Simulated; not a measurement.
Reaction (ligand exchange at the Si–N bond): `CN[SiH](N)F` + CH₃OH → `CN[SiH](F)OC` + NH₃

Program: an electronic-structure code. Geometries: PBE0-D4/def2-TZVP. ΔE: electronic, gas phase. CCSD(T)/CBS adds triple-zeta CCSD(T) − MP2 to the extrapolated MP2 energy (def2 sets, frozen cores). This one scheme is used for every species. Functionals use def2-TZVPP. HSE06 is defined as in plane-wave codes. One conformer a species, not always the lowest.

`CN[SiH](N)F`:

Z-matrix (Å, degrees):
```
C
N 1 1.447
H 1 1.096 2 112.9
H 1 1.094 2 111.4 3 -121.9
H 1 1.092 2 109.5 3 119.6
Si 2 1.692 1 125.9 3 -101.1
H 2 1.008 1 114.3 3 62.8
F 6 1.605 2 116.4 1 85.7
N 6 1.700 2 108.0 1 -158.6
H 6 1.483 2 106.1 1 -29.7
H 9 1.005 6 121.5 2 54.4
H 9 1.006 6 120.7 2 -153.8
```

CH₃OH:

Z-matrix (Å, degrees):
```
C
O 1 1.409
H 1 1.097 2 112.4
H 1 1.090 2 107.0 3 -118.5
H 1 1.097 2 112.4 3 123.0
H 2 0.959 1 108.5 3 -61.6
```

`CN[SiH](F)OC`:

Z-matrix (Å, degrees):
```
C
N 1 1.446
H 1 1.096 2 112.8
H 1 1.093 2 109.6 3 119.6
H 1 1.094 2 111.4 3 -122.1
Si 2 1.685 1 125.5 3 -103.3
H 2 1.007 1 114.9 3 65.8
O 6 1.627 2 106.4 1 -162.1
F 6 1.605 2 114.9 1 79.8
H 6 1.479 2 109.9 1 -37.1
C 8 1.411 6 125.3 2 -162.4
H 11 1.094 8 111.6 6 47.9
H 11 1.091 8 108.1 6 167.5
H 11 1.095 8 111.0 6 -73.6
```

NH₃:

Z-matrix (Å, degrees):
```
N
H 1 1.013
H 1 1.013 2 107.1
H 1 1.013 2 107.1 3 -114.5
```

Task: Is it downhill or uphill in electronic energy at CCSD(T)/CBS, and by how much? (An estimate is asked.)

Result: The calculation gave: Downhill: ΔE = -0.46 eV.

Task: What do these levels give: B97M-V, PBE0-D4, HSE06-D4, BHLYP-D4, ωB97M-V, revPBE, r2SCAN, HSE06, LC-ωPBE, CCSD(T)/def2-SVP, SCS-MP2/def2-TZVPP, HF/def2-QZVPP? (Estimate.)

Result: Computed: B97M-V -0.48, PBE0-D4 -0.42, HSE06-D4 -0.42, BHLYP-D4 -0.49, ωB97M-V -0.45, revPBE -0.39, r2SCAN -0.46, HSE06 -0.40, LC-ωPBE -0.41, CCSD(T)/def2-SVP -0.46, SCS-MP2/def2-TZVPP -0.47, HF/def2-QZVPP -0.50 eV.

Largest T1 diagnostic among the species: 0.011.

Leaving LDA and LC-ωPBE aside and taking each functional with its dispersion term where it has one, the values, not all of them listed here, spread over 0.08 eV, from BHLYP-D4 to PBE-D4.

Wall-clock times of runs on species here (4 to 14 atoms): PBE-D4/def2-TZVPP single point (4 runs), 1.1 to 7 s each on 2 to 4 threads, plus one NVIDIA H100 GPU for one of the runs; CCSD(T)/def2-SVP single point (4 runs), 0.51 to 8.5 s each on 2 to 4 threads, plus one NVIDIA H100 GPU for one of the runs; PBE0-D4/def2-TZVP relaxation (4 runs), 2.4 to 35 s each on 2 to 4 threads, plus one NVIDIA H100 GPU for one of the runs; PBE0-D4/def2-TZVP vibrational analysis (4 runs), 7.5 to 93 s each on 2 to 4 threads, plus one NVIDIA H100 GPU for one of the runs. They ran on AMD EPYC 7R13 or Intel Xeon 6975P-C (where recorded). Some hosts and some GPUs were shared, so the times are rough. The program was a development build.
